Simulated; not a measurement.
This triplet is an excited state, 0.64 eV above the relaxed singlet at the level composite: frozen-core CCSD(T) with HF/cc-pVQZ and the correlation energy extrapolated as X^-3 from cc-pVTZ and cc-pVQZ, plus CCSDT(Q) minus CCSD(T) in cc-pVDZ.

A geometry relaxed with B3LYP-D3(BJ)/def2-TZVP run with an electronic-structure code, charge 1, multiplicity 3:

```xyz
4

N     -0.1346     0.0063    -0.0011
S      1.4646    -0.0681     0.0118
H     -0.6245     0.9020    -0.0067
H     -0.7055    -0.8402    -0.0039
```

Write the SMILES of this molecule.

`N[S+]`
